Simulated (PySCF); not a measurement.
Isomers of C5H7F2NOSi, one conformer each; single-point electronic energies without zero-point terms and without any empirical dispersion term.

Level: PBE0/pcSseg-1 in PySCF, non-relativistic, each on one gas-phase PBE0-D3(BJ)/def2-SVP geometry that isn't relaxed in the solvent. The solvent is an IEF-PCM continuum (cavity from Bondi-type radii × 1.2). Only the electrostatic response of the medium enters.

```
                      isomer  relative energy, gas (kcal/mol)  dipole (D)
`N#C[C@@]1(C(F)F)CCO[SiH2]1`                              0.0        3.04
 `N#C[C@]1(C(F)F)CO[SiH2]C1`                              1.4        3.60
`N#CC(F)(F)O[C@H]1CC[SiH2]1`                             44.5        4.46
```

Q: How do the relative energies look in dichloromethane (ε = 8.93)?

A: 
```json
{"isomer": "`N#C[C@@]1(C(F)F)CCO[SiH2]1`", "relative energy, solvent (kcal/mol)": "0.0", "E(solvent) − E(gas) (kcal/mol)": "-7.1", "dipole in solvent (D)": "3.87"}
{"isomer": "`N#C[C@]1(C(F)F)CO[SiH2]C1`", "relative energy, solvent (kcal/mol)": "1.5", "E(solvent) − E(gas) (kcal/mol)": "-7.0", "dipole in solvent (D)": "4.57"}
{"isomer": "`N#CC(F)(F)O[C@H]1CC[SiH2]1`", "relative energy, solvent (kcal/mol)": "48.0", "E(solvent) − E(gas) (kcal/mol)": "-3.6", "dipole in solvent (D)": "5.22"}
```

The order is unchanged. Conformers: `[N:1]#[C:2][C@@:3]1([CH:4]([F:5])[F:6])[CH2:7][CH2:8][O:9][SiH2:10]1` with C2–C3–C4–F5 177°, C2–C3–C7–C8 80°, C3–C7–C8–O9 43°, C7–C8–O9–Si10 -30°, C8–O9–Si10–C3 8°; `[N:1]#[C:2][C@:3]1([CH:4]([F:5])[F:6])[CH2:7][O:8][SiH2:9][CH2:10]1` with C2–C3–C4–F5 -65°, C2–C3–C7–O8 -78°, C3–C7–O8–Si9 -27°, C7–O8–Si9–C10 5°, O8–Si9–C10–C3 18°; `[N:1]#[C:2][C:3]([F:4])([F:5])[O:6][C@H:7]1[CH2:8][CH2:9][SiH2:10]1` with C2–C3–O6–C7 179°, C3–O6–C7–C8 -172°, O6–C7–C8–C9 151°, C7–C8–C9–Si10 -26°, C8–C9–Si10–C7 21°, O6–C7–Si10–C9 -136°. The gains span 3.5 kcal/mol, the gas-phase energies 44.5 kcal/mol.

Time and hardware: 6 timed runs behind this (PBE0/pcSseg-1 NMR shielding; inputs of 17 atoms) took 31 to 68 s of wall time each (median 37 s), on one thread of various Arm Neoverse and Intel Xeon processors. The hosts were shared with other jobs.
